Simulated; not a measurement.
Reactions of C$_{2}$H$_{7}$BF$_{2}$Si, SMILES `C[Si](C)(F)BF`.

Gas-phase electronic energies from the program, PBE0-D4/def2-TZVP geometries. CCSD(T)/CBS is the MP2 limit (def2-TZVPP, def2-QZVPP) plus CCSD(T) − MP2 in def2-TZVPP, frozen cores. This one scheme is used for every species. DFT in def2-TZVPP. B3LYP here is the variant with VWN-RPA as its local correlation; programs differ in this. Elements past krypton have def2 core potentials. For Ga, Ge, I outer-core shells are correlated without core-valence functions, which leaves a few kJ/mol of doubt a bond. Scalar relativity is left out up to krypton. Each species was taken in one conformer, which may not be the lowest.

```csv
reaction,B3LYP-D4 (kJ/mol),PBE0-D4 (kJ/mol),B2PLYP (kJ/mol),CCSD(T)/CBS(def2) (kJ/mol)
`C[Si](C)(F)BF` + `NO` → `C[Si](C)(N)F` + `OBF`,-489,-483,-500,-500
`C[Si](C)(F)BF` → `CBF` + `C[Si]F`,145,163,141,152
`C[Si](C)(F)BF` + `[F][GeH2][F]` → `F[BH][GeH2][F]` + `C[Si](C)(F)F`,-110,-108,-110,-114
`C[Si](C)(F)BF` + HI → `C[Si](C)(F)I` + `BF`,-131,-130,-133,-138
`C[Si](C)(F)BF` + H₂ → `B[Si](C)(C)F` + H–F,125,118,123,115
`C[Si](C)(F)BF` → `C[SiH2]CB(F)F`,-73,-78,-75,-72
`C[Si](C)(F)BF` + H₂S → `C[Si](C)(F)S` + `BF`,-99,-98,-101,-102
`C[Si](C)(F)BF` + `[AlH2][CH2][GeH3]` → `C[Si](C)(F)[AlH2]` + `FB[CH2][GeH3]`,-36,-41,-34,-33
`C[Si](C)(F)BF` + `[SiH3][SiH2][GaH2]` → `C[Si](C)(F)[GaH2]` + `FB[SiH2][SiH3]`,10,11,11,11
`C[Si](C)(F)BF` + `N[SiH2]S` → `FB[SiH2]S` + `C[Si](C)(N)F`,-29,-29,-28,-28
```

Largest T1 diagnostic: 0.015, for `FB[SiH2][SiH3]`.

Wall times of runs on species here (2 to 13 atoms): PBE0-D4/def2-TZVPP single point (26 runs), 0.05 to 6.5 s each on 2 to 4 threads, plus one NVIDIA H100 GPU for 3 of the runs; PBE0-D4/def2-TZVP vibrational analysis (22 runs), 0.15 s to 3.1 min each on 2 to 4 threads, plus one NVIDIA H100 GPU for one of the runs. They ran on various AMD EPYC, Arm Neoverse and Intel Xeon processors (where recorded). Some hosts and some GPUs were shared with other jobs. The program was a development build.
